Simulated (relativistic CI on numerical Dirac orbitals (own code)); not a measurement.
**Level scheme of W IV**

Computed by Dirac-Coulomb-Breit CI, separate exchange-only KLI orbitals for each configuration, QED by a radiative potential, valence Slater integrals scaled by 0.85, P86 correlation estimate, and configurations built on the next ion tied to the tabulated ionisation energy (semi-empirical) (own radial code, finite nucleus).

Configuration list (outside the closed core [Kr] 4d10 5s2): 4f¹⁴5p⁶5d³, 4f¹⁴5p⁶5d²6s, 4f¹⁴5p⁶5d²6p, 4f¹⁴5p⁶5d²6d, 4f¹⁴5p⁶5d²7s, 4f¹⁴5p⁶5d²5f, 4f¹⁴5p⁶5d²6f, 4f¹⁴5p⁶5d6s², 4f¹⁴5p⁶5d6s6p, 4f¹⁴5p⁶5d²5g, 4f¹⁴5p⁶5d5f², 4f¹⁴5p⁶5d²7p, 4f¹⁴5p⁶5d6p², 4f¹⁴5p⁵5d⁴, 4f¹⁴5p⁶5d²7d, 4f¹⁴5p⁶5d6s7s, 4f¹⁴5p⁶5d5g², 4f¹⁴5p⁶5d5f6s, 4f¹⁴5p⁶5d²7f, 4f¹³5p⁶5d⁴, 4f¹²5p⁶5d⁵, 4f¹⁴5p⁶5d5g6s, 4f¹⁴5p⁶5d6p7s, 4f¹⁴5p⁶5d5f6p. Levels of other configurations are missing.

The lowest computed level is 4f¹⁴5p⁶5d³ ⁴F3/2, with 90 % of that term; Hund's rules for 4f¹⁴5p⁶5d³ give ⁴F with J = 3/2, in agreement.

```tsv
No.	Configuration	Term	J	E (cm⁻¹)	%	jj configuration (%)
1	4f¹⁴5p⁶5d³	⁴F	3/2	0.0	90	5d3/2^3 (63)
2	4f¹⁴5p⁶5d³	⁴F	5/2	2987.8	96	5d3/2^2 5d5/2 (88)
3	4f¹⁴5p⁶5d³	⁴F	7/2	5892.4	93	5d3/2 5d5/2^2 (58)
4	4f¹⁴5p⁶5d³	⁴F	9/2	8373.2	79	5d3/2 5d5/2^2 (44)
5	4f¹⁴5p⁶5d³	⁴P	3/2	10463.5	44	5d3/2^2 5d5/2 (71)
6	4f¹⁴5p⁶5d³	⁴P	1/2	11829.8	64	5d3/2^2 5d5/2 (97)
7	4f¹⁴5p⁶5d³	²G	7/2	14740.4	91	5d3/2 5d5/2^2 (58)
8	4f¹⁴5p⁶5d³	²H	9/2	15570.1	52	5d3/2^2 5d5/2 (58)
9	4f¹⁴5p⁶5d³	⁴P	5/2	16537.0	91	5d3/2 5d5/2^2 (64)
10	4f¹⁴5p⁶5d³	⁴P	3/2	17876.7	46	5d3/2 5d5/2^2 (89)
11	4f¹⁴5p⁶5d³	²P	1/2	17881.1	60	5d3/2 5d5/2^2 (95)
12	4f¹⁴5p⁶5d³	²H	11/2	21393.6	100	5d3/2 5d5/2^2 (100)
13	4f¹⁴5p⁶5d³	²D	5/2	22167.1	86	5d3/2 5d5/2^2 (60)
14	4f¹⁴5p⁶5d³	²G	9/2	22816.2	50	5d5/2^3 (66)
15	4f¹⁴5p⁶5d³	²P	3/2	24114.8	49	5d5/2^3 (81)
16	4f¹⁴5p⁶5d³	²F	5/2	28160.8	86	5d3/2 5d5/2^2 (43)
17	4f¹⁴5p⁶5d³	²F	7/2	28282.0	93	5d3/2 5d5/2^2 (80)
18	5d²(3F)6s	⁴F	3/2	40446.1	95	5d3/2^2 6s (84)
19	5d²(3F)6s	⁴F	5/2	42473.6	59	5d3/2^2 6s (40)
20	4f¹⁴5p⁶5d³	²D	5/2	42704.3	57	5d5/2^3 (32)
21	4f¹⁴5p⁶5d³	²D	3/2	42968.8	97	5d3/2 5d5/2^2 (83)
22	5d²(3F)6s	⁴F	7/2	46171.2	97	5d3/2 5d5/2 6s (90)
23	5d²(3F)6s	⁴F	9/2	50050.7	96	5d5/2^2 6s (63)
24	5d²(3P)6s	⁴P	1/2	53264.2	96	5d3/2^2 6s (59)
25	5d²(3F)6s	²F	5/2	53323.7	42	5d3/2 5d5/2 6s (58)
26	5d²(3P)6s	⁴P	3/2	55057.4	90	5d3/2 5d5/2 6s (96)
27	5d²(3P)6s	⁴P	5/2	56219.2	49	5d3/2 5d5/2 6s (93)
28	5d²(1D)6s	²D	3/2	59021.0	74	5d3/2 5d5/2 6s (55)
29	5d²(3F)6s	²F	7/2	59773.3	70	5d3/2 5d5/2 6s (73)
30	5d²(1D)6s	²D	5/2	62964.3	58	5d5/2^2 6s (93)
31	5d²(1G)6s	²G	9/2	64095.3	95	5d3/2 5d5/2 6s (62)
32	5d²(1G)6s	²G	7/2	65251.9	74	5d5/2^2 6s (66)
33	5d²(3P)6s	²P	1/2	66864.1	89	5d3/2 5d5/2 6s (71)
34	5d²(3P)6s	²P	3/2	71307.0	85	5d5/2^2 6s (63)
35	5d²(1S)6s	²S	1/2	84708.7	93	5d5/2^2 6s (81)
36	5d²(3F)6p	⁴G°	5/2	91997.8	64	5d3/2^2 6p1/2 (93)
37	4f¹⁴5p⁶5d6s²‡	²D	3/2	94672.6	93	5d3/2 (93)
38	5d²(3F)6p	⁴F°	3/2	96515.8	53	5d3/2^2 6p1/2 (81)
39	5d²(3F)6p	⁴G°	7/2	98862.1	79	5d3/2 5d5/2 6p1/2 (87)
40	5d²(3F)6p	⁴F°	5/2	100606.8	38	5d3/2 5d5/2 6p1/2 (94)
41	4f¹⁴5p⁶5d6s²‡	²D	5/2	101642.5	95	5d5/2 (95)
42	5d²(3F)6p	⁴F°	5/2	104481.6	38	5d3/2^2 6p3/2 (57)
43	5d²(3F)6p	⁴G°	9/2	104761.8	59	5d3/2 5d5/2 6p1/2 (44)
44	5d²(3P)6p	⁴D°	1/2	105048.2	68	5d3/2^2 6p1/2 (52)
45	5d²(3F)6p	²D°	3/2	105723.0	56	5d3/2^2 6p3/2 (64)
46	5d²(3F)6p	⁴F°	7/2	106062.8	48	5d5/2^2 6p1/2 (41)
47	5d²(3P)6p	⁴D°	3/2	106581.3	38	5d3/2 5d5/2 6p1/2 (55)
48	5d²(3P)6p	²S°	1/2	107477.4	47	5d3/2 5d5/2 6p1/2 (69)
49	5d²(3F)6p	²F°	7/2	108597.0	29	5d3/2^2 6p3/2 (45)
50	5d²(3F)6p	⁴D°	5/2	109118.6	58	5d3/2 5d5/2 6p1/2 (49)
51	5d²(3F)6p	⁴D°	1/2	109553.6	82	5d3/2^2 6p3/2 (48)
52	5d²(3P)6p	⁴D°	3/2	110003.7	47	5d3/2 5d5/2 6p1/2 (72)
53	5d²(3F)6p	⁴G°	9/2	110613.0	41	5d3/2 5d5/2 6p3/2 (82)
54	5d²(3F)6p	²F°	5/2	112105.2	38	5d3/2 5d5/2 6p3/2 (59)
55	5d²(3F)6p	²G°	7/2	112213.1	55	5d3/2 5d5/2 6p3/2 (74)
56	5d²(3F)6p	⁴G°	11/2	113948.3	96	5d5/2^2 6p3/2 (62)
57	5d²(3F)6p	⁴D°	3/2	114235.5	73	5d3/2 5d5/2 6p3/2 (68)
58	5d²(1D)6p	²F°	7/2	114287.1	57	5d3/2 5d5/2 6p3/2 (43)
59	5d²(3P)6p	⁴S°	3/2	115569.9	51	5d5/2^2 6p1/2 (67)
60	5d²(1G)6p	²H°	9/2	115751.8	41	5d3/2 5d5/2 6p1/2 (33)
61	5d²(1D)6p	²F°	5/2	116198.6	60	5d5/2^2 6p1/2 (52)
62	5d²(1G)6p	²G°	7/2	117064.3	56	5d3/2 5d5/2 6p3/2 (38)
63	5d²(1D)6p	²P°	1/2	118265.3	41	5d3/2 5d5/2 6p3/2 (82)
64	5d²(3P)6p	⁴D°	5/2	118728.6	50	5d3/2 5d5/2 6p3/2 (54)
65	5d²(3P)6p	⁴P°	3/2	119100.5	60	5d3/2^2 6p3/2 (38)
66	5d²(1D)6p	²D°	5/2	120355.3	36	5d3/2 5d5/2 6p3/2 (78)
67	5d²(3F)6p	²G°	9/2	120667.7	82	5d3/2 5d5/2 6p3/2 (36)
68	5d²(3P)6p	⁴D°	7/2	121349.2	54	5d3/2 5d5/2 6p3/2 (68)
69	5d²(1D)6p	²P°	3/2	121729.5	36	5d3/2 5d5/2 6p3/2 (58)
70	5d²(1D)6p	²P°	1/2	122796.1	41	5d5/2^2 6p3/2 (47)
```

Energies count from the lowest computed level; ° marks odd parity. Percentages are summed over parent terms; the parents shown are those of the largest component, closed shells are left out there. Filled j subshells are mostly left out of the jj labels. ‡ marks configurations that were not tied to measured data.

The mean weight of the leading LS term, summed over parents, in these 70 levels is 66 %, and that of the leading jj configuration (from the same eigenvectors) 67 %.

Configurations that consist of the next ion and one excited electron were tied to the ionisation energy of NIST ASD (38.2 ± 0.4 eV, semi-empirical). That energy is itself uncertain by about 3200 cm⁻¹, and the tied configurations share that uncertainty. Levels on excited terms of the next ion carry the error of that term, and the other configurations are not tied. Rates follow the energies as ν³ (E1, M1) or ν⁵ (E2), so rates, branching and lifetimes can be off by large factors. Over the whole run, shown here or not, 43 excited levels up to 115423 cm⁻¹ could be paired with measured ones (the extract of the measured tables used here holds 66 up to that energy). Computed and measured energies differ by 5283 cm⁻¹ on average and 24450 at most. Of these pairs 15 are doubtful; for the other 28 the mean difference is 4739 cm⁻¹ and the largest 7754. Even a pair in which no doubt was found can be wrongly paired or wrongly tabulated, most likely where its miss stands apart from the others of its configuration. Levels without a partner can miss by more.

The 5 pairs that miss most, in cm⁻¹ above the ground level. Purity is the weight of the leading LS term in the computed level. A pair is called doubtful where the pairing or the tabulated value may be wrong.

| Level | Measured | Computed | Miss | Purity (%) | Paired by | Pairing |
| --- | --- | --- | --- | --- | --- | --- |
| 4f¹⁴5p⁶5d³ ²D3/2 | 18519 | 42969 | +24450 | 97 | term and order | doubtful: the name repeats in the configuration |
| 4f¹⁴5p⁶5d²6s ⁴F3/2 | 32692 | 40446 | +7754 | 95 | term | no doubt found |
| 4f¹⁴5p⁶5d²6s ⁴P1/2 | 45517 | 53264 | +7747 | 96 | term | no doubt found |
| 4f¹⁴5p⁶5d6s² ²D3/2 | 87172 | 94673 | +7500 | 93 | term | no doubt found |
| 4f¹⁴5p⁶5d²6p ²G°7/2 | 108872 | 117064 | +8192 | 56 | term and parent | doubtful: the computed level holds only 56 % of that term |

Measured levels: as listed in J. Phys. B 45, 035001 (2012).

LS names give the leading component of a level, which can be under half, so a name can repeat, a term be missing and a line seem to break the LS rules.

Cost: the calculation behind this needed 14 s (wall time) on one thread (processor not recorded).
